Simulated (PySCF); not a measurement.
From one molecule to another.

First species: C₄H₅ClO₃.
Numbering: `[CH2:1]=[C:2]([Cl:3])[O:4][CH2:5][O:6][CH:7]=[O:8]` (hydrogens: H9, H10 on C1; H11, H12 on C5; H13 on C7)

Second species: C5H7N5.
Geometry (GFN2-xTB, Å), atoms numbered from 1 in this order:
```xyz
17
C5H7N5 angstrom
C     -3.7360    0.3631    0.0798
N     -2.4308   -0.0126    0.5032
C     -1.4290    0.2683   -0.2048
C     -0.0853   -0.0948    0.1862
N      0.2517   -0.7459    1.2915
N      1.5708   -0.8484    1.2156
C      2.0176   -0.2606    0.0731
C      3.4102   -0.1848   -0.3331
N      3.8524    0.3529   -1.3798
N      0.9816    0.2182   -0.5861
H     -3.7572    0.8928   -0.8830
H     -4.1737    0.9935    0.8554
H     -4.3426   -0.5414    0.0146
H     -1.4823    0.8031   -1.1643
H      2.0913   -1.3105    1.9464
H      4.1274   -0.6422    0.3444
H      3.1269    0.7614   -1.9692
```

Levels: PBE0/pcSseg-1 for dipole moment, HOMO energy, LUMO energy and HOMO–LUMO gap; GFN2-xTB for rotational constant A and rotational constant C. Geometries: GFN2-xTB. Each structure is a single optimised conformer of the isolated species, non-relativistic unless stated; the electronic structure was computed with PySCF and density fitting.

The conformers computed, where there is a choice (atom-mapped SMILES and torsion angles):
- `[CH2:1]=[C:2]([Cl:3])[O:4][CH2:5][O:6][CH:7]=[O:8]`: C1–C2–O4–C5 -171°, C2–O4–C5–O6 178°, O4–C5–O6–C7 -85°, C5–O6–C7–O8 -4°
- `[H]/[N:9]=[CH:8]\[c:7]1[nH:6][n:5][c:4](/[CH:3]=[N:2]/[CH3:1])[n:10]1`: N2–C3–C4–N5 0°, N6–C7–C8–N9 180°

Values for the first species:

* Dipole moment: 1.60 D
* HOMO energy: -7.00 eV
* LUMO energy: -0.27 eV
* HOMO–LUMO gap: 6.73 eV
* Rotational constant A: 3.539 GHz
* Rotational constant C: 0.815 GHz

(1) Estimate the same properties for the second species, and the change in each.

## Answers

(1) 
```json
{"property": "dipole moment", "first": "1.60 D", "second": "1.18 D", "second less first": "-0.42 D"}
{"property": "HOMO energy", "first": "-7.00 eV", "second": "-7.40 eV", "second less first": "-0.40 eV"}
{"property": "LUMO energy", "first": "-0.27 eV", "second": "-1.76 eV", "second less first": "-1.49 eV"}
{"property": "HOMO–LUMO gap", "first": "6.73 eV", "second": "5.64 eV", "second less first": "-1.09 eV"}
{"property": "rotational constant A", "first": "3.539 GHz", "second": "4.676 GHz", "second less first": "+1.137 GHz"}
{"property": "rotational constant C", "first": "0.815 GHz", "second": "0.562 GHz", "second less first": "-0.253 GHz"}
```

On the first: The dipole matches unit charges of opposite sign 0.33 Å apart (1 e·Å = 4.8032 D).

On the second: A dipole of 1.18 D is allowed in Cs, and pure rotational transitions are dipole-allowed. In atomic units the dipole is 0.46 e·bohr (1 au = 2.5417 D).

Of two timed runs behind this (PBE0/pcSseg-1 NMR shielding; inputs of 13 to 17 atoms), the shorter took 32 s of wall time and the longer 2 min, on one thread (processor not recorded).
